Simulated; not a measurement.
Results of a calculation; reference values are marked as such.
Md84+, configuration [Ne] 3s2 3p5.

Level of theory: scalar-relativistic Kohn-Sham, exchange-only LDA, spin-polarised, spherical densities, point nucleus; open shells are filled with parallel spins first (spin-orbit coupling, left out, can overturn this in heavy ions) (a radial shooting solver on a logarithmic mesh with Libxc functionals).

Energy parts (Ry):
| part | energy |
|---|---|
| total | -52256.4442 |
| kinetic | 68467.4139 |
| electron-nucleus | -124383.8821 |
| Hartree | 4147.5861 |
| exchange | -487.5621 |

Orbitals (lengths in bohr, moments of r in powers of bohr; <r^-3> diverges for s and p1/2; r(max) is where P^2 peaks):
orbital,occ.,eigenvalue (Ry),<r^2>,<r^-3>,r(max),<1/r>
1s up,1,-11365.95,0.0001976,-,0.006746,148.0
1s down,1,-11365.50,0.0001976,-,0.006746,148.0
2s up,1,-2665.357,0.002875,-,0.04131,35.15
2s down,1,-2664.995,0.002875,-,0.04131,35.15
2p up,3,-2243.502,0.002712,72830,0.03641,27.48
2p down,3,-2243.051,0.002711,72820,0.03641,27.48
3s up,1,-1050.312,0.01683,-,0.1143,13.59
3s down,1,-1049.307,0.01684,-,0.1143,13.59
3p up,3,-930.4589,0.01817,21270,0.1181,11.46
3p down,2,-929.4626,0.01818,21260,0.1181,11.46

The highest occupied level is 3p down at -12646.0 eV. Summed over all electrons, <r^2> = 0.1470 bohr^2, which gives a Langevin (diamagnetic) susceptibility term of -0.116 x 10^-6 cm^3/mol. The density falls to 0.001 e/bohr^3 at r = 0.41 bohr.

Timing: the calculation behind this took 0.11 s on one thread (processor not recorded).
